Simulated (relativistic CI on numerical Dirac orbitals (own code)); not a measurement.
Energy levels of Th LXII

Computed by Dirac-Coulomb-Breit CI, orbitals from a KLI potential per configuration, a model potential for QED, unscaled Slater integrals (own radial code, finite nucleus).

Configurations in the expansion (outside the closed core [Ar]): 3d10 4s, 3d10 4p, 3d10 4d, 3d10 4f, 3d10 5s, 3d10 5p, 3d10 5d, 3d10 5f, 3d10 5g, 3d10 6s, 3d9 4s2, 3d10 6p, 3d10 6d, 3d10 6f, 3d9 4s 4p, 3d10 7s, 3d9 4s 4d, 3d10 8s, 3d9 4s 4f, 3d9 4s 5s, 3d9 4s 5p, 3d9 4s 5d, 3d9 4s 5f. Double excitations out of closed p, d and f shells are left out; levels of such configurations are missing from the list, as are those of other unlisted configurations, and high levels can miss mixing partners.

The lowest level is 3d10 4s 2S_1/2, with 100 % of that term; Hund's rules for 3d10 4s give 2S with J = 1/2, in agreement.

| No. | Configuration | Term | J | E (eV) | % | Landé g |
| --- | --- | --- | --- | --- | --- | --- |
| 1 | 3d10 4s | 2S | 1/2 | 0.00 | 100 | 1.990 |
| 2 | 3d10 4p | 2P° | 1/2 | 140.41 | 100 | 0.654 |
| 3 | 3d10 4p | 2P° | 3/2 | 427.27 | 100 | 1.325 |
| 4 | 3d10 4d | 2D | 3/2 | 632.50 | 100 | 0.791 |
| 5 | 3d10 4d | 2D | 5/2 | 691.79 | 100 | 1.192 |
| 6 | 3d10 4f | 2F° | 5/2 | 907.12 | 100 | 0.849 |
| 7 | 3d10 4f | 2F° | 7/2 | 924.55 | 100 | 1.136 |
| 8 | 3d10 5s | 2S | 1/2 | 1713.24 | 100 | 1.995 |
| 9 | 3d10 5p | 2P° | 1/2 | 1782.21 | 100 | 0.659 |
| 10 | 3d10 5p | 2P° | 3/2 | 1918.65 | 100 | 1.329 |
| 11 | 3d10 5d | 2D | 3/2 | 2017.58 | 100 | 0.794 |
| 12 | 3d10 5d | 2D | 5/2 | 2046.65 | 100 | 1.195 |
| 13 | 3d10 5f | 2F° | 5/2 | 2143.05 | 100 | 0.852 |
| 14 | 3d10 5f | 2F° | 7/2 | 2152.83 | 100 | 1.139 |
| 15 | 3d10 5g | 2G | 7/2 | 2205.28 | 100 | 0.884 |
| 16 | 3d10 5g | 2G | 9/2 | 2209.56 | 100 | 1.107 |
| 17 | 3d9 4s2 | 2D | 5/2 | 2541.93 | 100 | 1.183 |
| 18 | 3d10 6s | 2S | 1/2 | 2574.63 | 100 | 1.997 |
| 19 | 3d10 6p | 2P° | 1/2 | 2613.20 | 100 | 0.661 |
| 20 | 3d9 4s 4p | 4D° | 5/2 | 2662.48 | 29 | 1.256 |
| 21 | 3d9 4s 4p | 2F° | 7/2 | 2673.38 | 40 | 1.228 |
| 22 | 3d9 4s 4p | 2F° | 5/2 | 2674.15 | 38 | 1.134 |
| 23 | 3d9 4s 4p | 2P° | 3/2 | 2675.31 | 37 | 1.128 |
| 24 | 3d10 6p | 2P° | 3/2 | 2688.78 | 100 | 1.330 |
| 25 | 3d9 4s2 | 2D | 3/2 | 2711.54 | 100 | 0.781 |
| 26 | 3d10 6d | 2D | 3/2 | 2743.91 | 100 | 0.796 |
| 27 | 3d10 6d | 2D | 5/2 | 2760.35 | 100 | 1.197 |
| 28 | 3d10 6f | 2F° | 5/2 | 2812.83 | 100 | 0.854 |
| 29 | 3d10 6f | 2F° | 7/2 | 2818.64 | 100 | 1.140 |
| 30 | 3d9 4s 4p | 4F° | 3/2 | 2832.50 | 64 | 0.623 |

Energies count from the lowest computed level; ° marks odd parity.

The mean weight of the leading LS term, summed over parents, in these 30 levels is 90 %, and that of the leading jj configuration (from the same eigenvectors) 100 %.

At this charge energies of transitions that change n are usually good to better than 1 %, and those within a shell (Δn = 0) to a few per cent.

LS names give the leading component of a level, which can be under half, so a name can repeat, a term be missing and a line seem to break the LS rules.

Timing: the calculation behind this needed 1.5 s (wall time) on one thread of Arm Neoverse V1. The host was shared with other jobs, which can slow a run.
